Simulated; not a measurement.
Ho+, configuration [Xe] 4f11 6s1.

Method: Dirac Kohn-Sham, PBEsol, spin-unpolarised, spherical densities, point nucleus; open shells fill j = l - 1/2 first; computed with a radial shooting solver on a logarithmic mesh with Libxc functionals.

Energy parts (eV):
| part | energy |
|---|---|
| total | -343520.96 |
| kinetic | 378020.21 |
| electron-nucleus | -848279.27 |
| Hartree | 134017.47 |
| exchange-correlation | -7279.37 |

Orbitals (lengths in bohr, moments of r in powers of bohr):
| orbital | occ. | eigenvalue (eV) | <r^2> | <1/r> | small-component weight |
|---|---|---|---|---|---|
| 1s1/2 | 2 | -55421.04 | 0.0005884 | 76.06 | 6.27e-02 |
| 2s1/2 | 2 | -9270.360 | 0.009113 | 18.25 | 1.40e-02 |
| 2p1/2 | 2 | -8823.881 | 0.006584 | 18.23 | 1.40e-02 |
| 2p3/2 | 4 | -7967.417 | 0.007806 | 15.88 | 1.29e-02 |
| 3s1/2 | 2 | -2075.029 | 0.06033 | 6.673 | 4.48e-03 |
| 3p1/2 | 2 | -1879.733 | 0.05591 | 6.589 | 4.42e-03 |
| 3p3/2 | 4 | -1700.873 | 0.06282 | 5.991 | 4.11e-03 |
| 3d3/2 | 4 | -1365.994 | 0.04963 | 5.875 | 3.99e-03 |
| 3d5/2 | 6 | -1326.904 | 0.05154 | 5.729 | 3.90e-03 |
| 4s1/2 | 2 | -414.7049 | 0.3043 | 2.791 | 1.44e-03 |
| 4p1/2 | 2 | -337.2082 | 0.3184 | 2.683 | 1.36e-03 |
| 4p3/2 | 4 | -297.0331 | 0.3568 | 2.476 | 1.24e-03 |
| 4d3/2 | 4 | -169.4797 | 0.4051 | 2.255 | 1.06e-03 |
| 4d5/2 | 6 | -162.1932 | 0.4204 | 2.204 | 1.03e-03 |
| 4f5/2 | 6 | -10.1540 | 0.9726 | 1.613 | 6.03e-04 |
| 4f7/2 | 5 | -9.1776 | 1.033 | 1.585 | 5.87e-04 |
| 5s1/2 | 2 | -56.8834 | 1.840 | 1.044 | 2.91e-04 |
| 5p1/2 | 2 | -36.0266 | 2.373 | 0.9141 | 2.27e-04 |
| 5p3/2 | 4 | -30.9910 | 2.749 | 0.8402 | 1.97e-04 |
| 6s1/2 | 1 | -8.9378 | 15.11 | 0.3432 | 3.56e-05 |

The highest occupied level is 6s1/2 at -8.938 eV. The density falls to 0.001 e/bohr^3 at r = 4.40 bohr.

Run time: the calculation behind this needed 0.26 s of wall time on one thread (processor not recorded).
